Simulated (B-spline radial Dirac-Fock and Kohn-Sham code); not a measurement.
## Core and valence levels of Es³⁴⁺

System: Es³⁴⁺, configuration [Kr] 4d10 4f14 5s2 5p3; nuclear rms radius 5.8505 fm (A = 252).

Level of theory: relaxed Dirac-Fock hole states (ΔSCF) with Breit and QED corrections and a finite nucleus; an atomic code on a B-spline grid. No correlation. Energies are counted from the vacuum level. Subshells whose hole state is unreliable or did not converge are left out.

All terms are in eV, carry their sign (relaxation lowers the binding energy) and add up to the binding energy; ⟨r⟩ is the mean radius of the orbital in the initial state.

```tsv
subshell	−ε (Koopmans)	relaxation	Breit	self-energy	vacuum polarisation	binding energy	⟨r⟩ (bohr)
K (1s)	140556.6	-94.06	-622.42	-463.40	129.66	139506.4	0.012
L1 (2s)	28083.9	-49.72	-80.76	-79.95	21.87	27895.4	0.050
L2 (2p1/2)	27166.2	-56.58	-133.63	-10.26	3.38	26969.1	0.040
L3 (2p3/2)	21608.7	-48.47	-66.96	-7.49	-0.62	21485.2	0.051
M1 (3s)	8120.0	-22.62	-16.97	-18.86	5.20	8066.8	0.131
M2 (3p1/2)	7701.1	-24.91	-28.18	-2.93	0.89	7646.0	0.123
M3 (3p3/2)	6380.1	-20.46	-13.39	-2.07	-0.20	6343.9	0.143
M4 (3d3/2)	5734.7	-24.12	-12.40	1.09	-0.22	5699.1	0.123
M5 (3d5/2)	5480.3	-22.88	-8.39	0.47	-0.20	5449.3	0.128
N1 (4s)	2939.4	-5.66	-4.55	-5.25	1.46	2925.4	0.282
N3 (4p3/2)	2375.9	-4.43	-3.25	-0.51	-0.07	2367.7	0.314
N4 (4d3/2)	2069.0	-4.87	-2.69	0.33	-0.07	2061.7	0.307
N5 (4d5/2)	2002.2	-4.44	-1.66	0.17	-0.07	1996.2	0.317
N6 (4f5/2)	1602.1	-5.41	-0.74	0.31	-0.06	1596.2	0.297
N7 (4f7/2)	1583.6	-5.16	-0.26	0.24	-0.05	1578.3	0.302
O1 (5s)	1371.7	-0.65	-1.52	-1.68	0.47	1368.4	0.541
O2,3 (5p)	1209.7	-0.52	-1.48	-0.18	0.01	1207.5	0.603
```

For the deepest level, K (1s), the Breit terms make up -0.446 % of the binding energy, QED -0.239 % and orbital relaxation -0.067 %.

Spin-orbit splittings: 2p 5483.9 eV, 3p 1302.1 eV, 3d 249.8 eV, 4d 65.58 eV, 4f 17.89 eV.

Going to the tabulated ground configuration of the next ion removes an electron from O2,3 (5p), computed at 1207.5 eV. NIST lists 1180 ± 60 eV as the ionisation energy of this species (theoretical), -27.53 eV from the computed value, within the stated uncertainty.
